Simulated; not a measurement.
Results at the PBE0-D4/def2-TZVP geometry: HOMO energy (ωB97M-V/def2-TZVPP) -10.65 eV; HOMO–LUMO gap (PBE/def2-TZVPP) 4.50 eV; HOMO energy (PBE0/def2-TZVPP) -8.24 eV.

Each molecule was computed in one conformer, which needn't be the lowest.

Problem. Which molecule gave them?
A. `C=C[O][SnH3]`
B. `C=NC(C)(F)F`
C. `C/C=C(\F)CS`
D. `FCO[SiH2]BCl`

Solution. B. The others give `FCO[SiH2]BCl`: -10.01, 3.33, -7.85; `C/C=C(\F)CS`: -9.12, 4.72, -6.89; `C=C[O][SnH3]`: -8.75, 3.99, -6.50.

Wall times of runs on species here: PBE0-D4/def2-TZVP relaxation (4 runs), 9 s to 4.4 min each. They ran on 2 to 4 threads of various AMD EPYC and Intel Xeon processors, plus one NVIDIA H100 GPU for one of the runs. Shared hosts and GPUs; development build.
